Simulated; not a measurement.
Reactions of CH9AlSSi2, SMILES `C[SiH](S)[SiH2][AlH2]`.

Calculated with an electronic-structure code (gas phase, PBE0-D4/def2-TZVP geometries, no zero-point term in ΔE). CCSD(T)/CBS is the MP2 limit (def2-TZVPP, def2-QZVPP) plus CCSD(T) − MP2 in def2-TZVPP, frozen cores. This one scheme is used for every species, atoms too. No spin–orbit coupling; open shells (•) take unrestricted orbitals. Spin–orbit coupling would lower the free atoms: a little for Al, C, S, Si. One conformer a species, not always the lowest. Close contacts that the SMILES don't draw, and that count in the energies: Al···S 2.52 Å in `C[SiH](S)[SiH2][AlH2]`.

```json
{"reaction": "`C[SiH](S)[SiH2][AlH2]` → Al• + C• + 9 H• + S• + 2 Si•", "MP2/CBS(def2) (kcal/mol)": "1036.2", "CCSD(T)/CBS(def2) (kcal/mol)": "1039.1"}
{"reaction": "`C[SiH](S)[SiH2][AlH2]` + H₂ → `C[SiH2][SiH2][AlH2]` + H₂S", "MP2/CBS(def2) (kcal/mol)": "24.2", "CCSD(T)/CBS(def2) (kcal/mol)": "20.8"}
{"reaction": "`C[SiH](S)[SiH2][AlH2]` + HCl → `C[SiH](S)Cl` + `[AlH2][SiH3]`", "MP2/CBS(def2) (kcal/mol)": "-12.8", "CCSD(T)/CBS(def2) (kcal/mol)": "-11.8"}
{"reaction": "`C[SiH](S)[SiH2][AlH2]` + H–F → `C[SiH](F)S` + `[AlH2][SiH3]`", "MP2/CBS(def2) (kcal/mol)": "-20.2", "CCSD(T)/CBS(def2) (kcal/mol)": "-20.9"}
{"reaction": "`C[SiH](S)[SiH2][AlH2]` + NH₃ → `C[SiH](N)S` + `[AlH2][SiH3]`", "MP2/CBS(def2) (kcal/mol)": "-0.2", "CCSD(T)/CBS(def2) (kcal/mol)": "-0.1"}
{"reaction": "`C[SiH](S)[SiH2][AlH2]` + `C#CN` → `C[SiH](N)S` + `C#C[SiH2][AlH2]`", "MP2/CBS(def2) (kcal/mol)": "-25.1", "CCSD(T)/CBS(def2) (kcal/mol)": "-23.6"}
{"reaction": "`C[SiH](S)[SiH2][AlH2]` + `N[SiH3]` → `C[SiH](S)N[SiH3]` + `[AlH2][SiH3]`", "MP2/CBS(def2) (kcal/mol)": "-4.3", "CCSD(T)/CBS(def2) (kcal/mol)": "-4.2"}
{"reaction": "`C[SiH](S)[SiH2][AlH2]` → `[AlH2][SiH3]` + `C[Si]S`", "MP2/CBS(def2) (kcal/mol)": "57.2", "CCSD(T)/CBS(def2) (kcal/mol)": "53.3"}
{"reaction": "`C[SiH](S)[SiH2][AlH2]` + HCl → `C[SiH](S)[SiH2]Cl` + `[AlH3]`", "MP2/CBS(def2) (kcal/mol)": "-10.2", "CCSD(T)/CBS(def2) (kcal/mol)": "-8.2"}
{"reaction": "`C[SiH](S)[SiH2][AlH2]` + CH₃SH → `CS[SiH](C)S` + `[AlH2][SiH3]`", "MP2/CBS(def2) (kcal/mol)": "-4.9", "CCSD(T)/CBS(def2) (kcal/mol)": "-3.6"}
```

Largest T1 diagnostic: 0.018, for Al•.

Wall times of runs on species here (2 to 14 atoms): PBE0-D4/def2-TZVPP single point (20 runs), 0.05 to 6.5 s each on 2 to 4 threads, plus one NVIDIA H100 GPU for one of the runs; CCSD(T)/def2-TZVPP single point (20 runs), 0.1 s to 14 min each on 2 to 4 threads, plus one NVIDIA H100 GPU for one of the runs; PBE0-D4/def2-TZVP relaxation (20 runs), 0.15 s to 2.5 min each on 2 to 4 threads, plus one NVIDIA H100 GPU for one of the runs; MP2/def2-QZVPP single point (10 runs), 3.7 to 40 s each on 2 to 4 threads, plus one NVIDIA H100 GPU for one of the runs. They ran on various AMD EPYC, Arm Neoverse and Intel Xeon processors (where recorded). Some hosts and some GPUs were shared with other jobs. The program was a development build.
